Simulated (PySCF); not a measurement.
C₈H₁₃N.
Atom-mapped SMILES: `[CH2:1]=[N:2][C@@H:3]1[CH2:4][CH2:5][C@@H:6]2[CH2:7][C@@H:8]2[CH2:9]1`

Structure used (GFN2-xTB), in Å, numbered top down from 1:
```xyz
22
C8H13N angstrom
C      3.3399    0.2564   -0.0636
N      2.3057   -0.0439    0.5694
C      1.0124    0.1162   -0.0286
C      0.1891    1.0816    0.8280
C     -1.1395    1.3877    0.1440
C     -1.8745    0.1374   -0.2834
C     -2.1540   -0.9643    0.6924
C     -1.1425   -1.1700   -0.3996
C      0.3295   -1.2580   -0.0501
H      3.3476    0.6506   -1.0880
H      4.2983    0.1236    0.4171
H      1.0810    0.5155   -1.0583
H      0.7496    2.0077    0.9718
H      0.0333    0.6332    1.8091
H     -0.9478    1.9965   -0.7444
H     -1.7713    1.9766    0.8149
H     -2.6452    0.3301   -1.0217
H     -1.7879   -0.8553    1.7011
H     -3.0999   -1.4810    0.6291
H     -1.4412   -1.8191   -1.2139
H      0.4630   -1.7061    0.9372
H      0.8438   -1.8960   -0.7715
```

NICS is the negative of the GIAO shielding at a point without a nucleus: at the ring centre (0) and 1 Å above and below it (1); zz is the component along the ring normal. Level: GIAO PBE0/pcSseg-1 (PySCF, non-relativistic, gas phase) on the GFN2-xTB geometry, one conformer.

Ring bond lengths (Å), with Mayer bond orders in brackets: C3–C4 1.531 (0.98), C4–C5 1.525 (1.04), C5–C6 1.512 (1.03), C6–C8 1.503 (0.94), C8–C9 1.515 (1.02), C9–C3 1.535 (0.98); C6–C7 1.498 (0.94), C7–C8 1.503 (0.93), C8–C6 1.503 (0.94).

Question: Give the NICS values of each ring in ppm.

Answer: 
```csv
ring,type,NICS(0),"NICS(1), two faces","NICS(1)zz, two faces",rms pucker (Å),"centre to ring atoms, mean (Å)"
C3–C4–C5–C6–C8–C9,6-membered carbocycle; formal bonds all single,-5.1,-4.5 / -2.5,1.6 / 1.1,0.22,1.48
C6–C7–C8,3-membered carbocycle; formal bonds all single,-44.5,-8.4 / -8.5,-24.8 / -22.2,0.00,0.87
```

Question: What do they say, and how far can they be read as aromaticity?

Answer: 
- C3–C4–C5–C6–C8–C9: mean NICS(1)zz 1.3 ppm, near zero. C3, C4, C5, C6, C8, C9 have four or more neighbours, and the NICS criterion for π rings isn't applied.
- C6–C7–C8: mean NICS(1)zz -23.5 ppm, shielded. C6, C7, C8 have four or more neighbours, so the value isn't read as a sign of a π ring current. NICS(0) lies 36 ppm below the mean NICS(1).

Question: What field does 1 T along the ring normal induce along that normal at the second NICS(1) probe listed for ring C3–C4–C5–C6–C8–C9, 1 Å off the ring?

Answer: NICSzz × B0 = 1.1 ppm × 1 T = 1 μT, along the applied field.

Question: What are the shieldings of the ring atoms and their hydrogens in the same run (means over atoms taken as equivalent)?

Answer: 
```
atoms                    environment  σ isotropic (ppm)  principal values of the symmetric part, first atom (ppm)
   C3   sp3 carbon bound to nitrogen              112.5                                        82.9, 103.0, 151.8
   C4                ring CH2 carbon              154.6                                       142.8, 150.8, 170.3
   C5                ring CH2 carbon              160.9                                       157.0, 158.7, 167.2
   C6  sp3 carbon at a ring junction              173.2                                       146.1, 163.8, 209.8
   C7     three-membered-ring carbon              174.3                                       144.4, 173.6, 204.9
   C8  sp3 carbon at a ring junction              176.4                                       149.4, 165.1, 214.8
   C9                ring CH2 carbon              149.8                                       135.8, 147.6, 165.9
  H12               methine hydrogen              29.06                                          27.0, 27.7, 32.5
  H13             methylene hydrogen              30.56                                          25.7, 28.8, 37.2
  H14             methylene hydrogen              30.27                                          26.9, 28.8, 35.1
  H15             methylene hydrogen              29.76                                          25.1, 27.6, 36.7
  H16             methylene hydrogen              29.62                                          24.6, 27.4, 36.9
  H17               methine hydrogen              30.81                                          23.4, 27.7, 41.4
  H18             methylene hydrogen              31.70                                          25.3, 31.5, 38.4
```

The list is cut; further classes of hydrogen are left out.

Run time: the PBE0/pcSseg-1 NMR shielding run behind this (22 atoms in its input) needed 43 s of wall time on one thread (processor not recorded).
